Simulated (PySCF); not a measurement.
Series SiXY, Y = chloro, computed as singlets and as triplets. All species are isolated molecules in the gas phase. One relaxed conformer stands for each flexible species; it need not be the lowest. Strings in code marks are SMILES.

Calculation: PBE-D3(BJ)/def2-TZVP // PBE0-D3(BJ)/def2-TZVP run with PySCF. 

```tsv
species	dipole moment (D)
X = chloro, multiplicity 3 (`Cl[Si]Cl` (excited triplet))	0.54
X = hydroxy, multiplicity 1 (`O[Si]Cl` (lower singlet; H–O–Si–Cl torsion 0°))	–
X = hydroxy, multiplicity 3 (`[Si](O)Cl` (excited triplet; H–O–Si–Cl torsion 91°))	–
X = silyl, multiplicity 1 (`[SiH3][Si]Cl` (lower singlet))	___
X = silyl, multiplicity 3 (`[SiH3][Si]Cl` (excited triplet))	1.14
X = cyano, multiplicity 3 (`N#C[Si]Cl` (excited triplet))	3.09
X = ethynyl, multiplicity 1 (`C#C[Si]Cl` (lower singlet))	1.76
X = ethynyl, multiplicity 3 (`C#C[Si]Cl` (excited triplet))	1.02
X = mercapto, multiplicity 3 (`S[Si]Cl` (excited triplet; H–S–Si–Cl torsion 90°))	–
X = vinyl, multiplicity 1 (`C=C[Si]Cl` (lower singlet; C–C–Si–Cl torsion 179°))	–
X = vinyl, multiplicity 3 (`[Si](C=C)Cl` (excited triplet; C–C–Si–Cl torsion 0°))	–
X = isocyano, multiplicity 3 (`[N+]([Si]Cl)#[C-]` (excited triplet))	2.67
```

Task: Complete the blanks.

Result: 
- X = silyl, multiplicity 1 (`[SiH3][Si]Cl` (lower singlet)), dipole moment (D): 0.66
